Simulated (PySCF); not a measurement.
# Steps of a relaxation of [ThCl2]2+

[ThCl2]2+ (singlet). PySCF 2.14.0, RKS PBE0, Th Stuttgart RSC 1997 with ECP60, Cl def2-SVP; non-relativistic Hamiltonian with scalar-relativistic core potentials where named; density fitting; no spin-orbit coupling. Origin of the start: template. Columns: position (Å) and force (eV/Å). Energies are counted from the last step; some of the 10 steps are shown. Forces carry noise of the integration grid, about 0.01 to 0.03 eV/Å.

Run from Python with OMP_NUM_THREADS=2. Where DIIS fails, smearing, a level shift and second-order steps follow.
It took 41 s on 2 threads of Arm Neoverse V2, on a shared host, from the converged density of the start.

```xyz
3
step 0  E = 0.882 eV
Th    0.0000    0.0000   -0.2487     0.00    0.00    2.27
Cl    2.3989    0.0000    0.8249    -2.81    0.00   -1.13
Cl   -2.3989    0.0000    0.8249     2.81    0.00   -1.13
```

```xyz
3
step 3  E = 0.104 eV
Th    0.0000    0.0000   -0.2919     0.00    0.00   -0.39
Cl    2.1296    0.0000    0.8466    -0.05    0.00    0.20
Cl   -2.1296    0.0000    0.8466     0.05    0.00    0.20
```

```xyz
3
step 6  E = 0.010 eV
Th    0.0000    0.0000   -0.4742     0.00    0.00   -0.01
Cl    1.9547    0.0000    0.9377    -0.12    0.00    0.00
Cl   -1.9547    0.0000    0.9377     0.12    0.00    0.00
```

Where does the relaxation end?

It converges at step 9 in C2v:
```xyz
3
step 9  E = 0
Th    0.0000    0.0000   -0.5310
Cl    1.8803    0.0000    0.9661
Cl   -1.8803    0.0000    0.9661
```

How did the contacts change?


```json
{"contact": "Th1–Cl2 (Cl)", "start (Å)": "2.628", "end (Å)": "2.404"}
{"contact": "Th1–Cl3 (Cl)", "start (Å)": "2.628", "end (Å)": "2.404"}
```


No other spin state of this charge was computed.
